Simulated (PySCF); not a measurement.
Löwdin shares of the frontier orbitals

Compound: Ti(SMe)Cl3, CH3Cl3STi (singlet state).
Cartesian coordinates in Å at the PBE0-D3(BJ)/def2-SVP level; atoms count from 1:
```xyz
9
CH3Cl3STi angstrom
Ti    -0.3343    0.6724   -1.2887
S     -0.5342    0.9122    0.9125
C      0.3226   -0.6220    1.4170
H     -0.2432   -1.5010    1.0793
H      0.3749   -0.6132    2.5141
H      1.3400   -0.6469    1.0027
Cl     1.7960    0.5468   -1.7139
Cl    -1.2912    2.3955   -2.1625
Cl    -1.2978   -1.2132   -1.7861
```

Computed with TDDFT CAM-B3LYP/def2-SVPD, vertical, gas phase, core orbitals frozen in the response (PySCF 2.14.0, density-fitted response routines). The geometry optimisation had not met its thresholds, so the values belong to a structure short of the stationary point.

Frontier orbitals with the atoms that hold most of them (Löwdin shares over 4%, at most four atoms; ? is withheld):

| orbital | ε (eV) | atoms |
| --- | --- | --- |
| HOMO-3 | -11.18 | Cl8 33%, Cl7 28%, Cl9 25%, Ti1 4% |
| HOMO-2 | -10.74 | Cl7 37%, Cl9 37%, Cl8 25% |
| HOMO-1 | -10.35 | S2 60%, Ti1 17%, C3 11% |
| HOMO | -9.21 | ? |
| LUMO | -2.57 | ? |
| LUMO+1 | -2.35 | Ti1 74%, S2 9%, Cl9 5%, Cl8 5% |
| LUMO+2 | -1.89 | Ti1 69%, Cl9 9%, Cl7 9%, Cl8 8% |

Problem. Which atoms hold the LUMO, and with what shares?

Solution. Ti1 (bonded to 3 Cl and S) 77%; Cl8 (bonded to Ti) 9%.

Problem. Which atoms hold the HOMO, and with what shares?

Solution. S2 (bonded to C and Ti) 63%; C3 (bonded to S and 3 H) 9%; Ti1 (bonded to 3 Cl and S) 9%; Cl9 (bonded to Ti) 8%.

Problem. How does S1 compare with the orbital gap of 6.64 eV?

Solution. S1 is at 2.82 eV (f = 0.0018), 3.82 eV below the gap, made of HOMO→LUMO (97%). Without the coupling terms of the response equations the lowest excitation would equal the gap.

Problem. One configuration dominates each of S1, S2, S4, S6 and S8. Which, and how do the shares of the two leading atoms of either orbital change from the occupied to the empty one?

Solution. 
- S1 (2.82 eV, f 0.0018), HOMO→LUMO (97%): S2 63% → at most 4%, C3 9% → at most 4%, Ti1 9% → 77%, Cl8 at most 8% → 9%; the Löwdin share of titanium is 9% in HOMO and 77% in LUMO (ligand-to-metal charge transfer by this measure)
- S2 (3.35 eV, f 0.015), HOMO→LUMO+1 (86%): S2 63% → 9%, C3 9% → at most 6%, Ti1 9% → 74%; the Löwdin share of titanium is 9% in HOMO and 74% in LUMO+1 (ligand-to-metal charge transfer by this measure)
- S4 (3.75 eV, f 0.0028), HOMO-1→LUMO (85%): S2 60% → at most 4%, Ti1 17% → 77%, Cl8 at most 4% → 9%; the Löwdin share of titanium is 17% in HOMO-1 and 77% in LUMO
- S6 (3.87 eV, f 0.0000), HOMO-1→LUMO+1 (70%): S2 60% → 9%, Ti1 17% → 74%; the Löwdin share of titanium is 17% in HOMO-1 and 74% in LUMO+1
- S8 (4.49 eV, f 0.0045), HOMO-2→LUMO (93%): Cl7 37% → at most 4%, Cl9 37% → at most 4%, Ti1 at most 2% → 77%, Cl8 25% → 9%; the Löwdin share of titanium is at most 2% in HOMO-2 and 77% in LUMO (ligand-to-metal charge transfer by this measure)

Löwdin shares depend on the basis, the more so with diffuse functions.

The TDDFT CAM-B3LYP/def2-SVPD run behind this (9 atoms in its input) took 92 s (wall time) on one thread of AMD EPYC, with a peak memory of 0.9 GiB. The host was shared with other jobs.
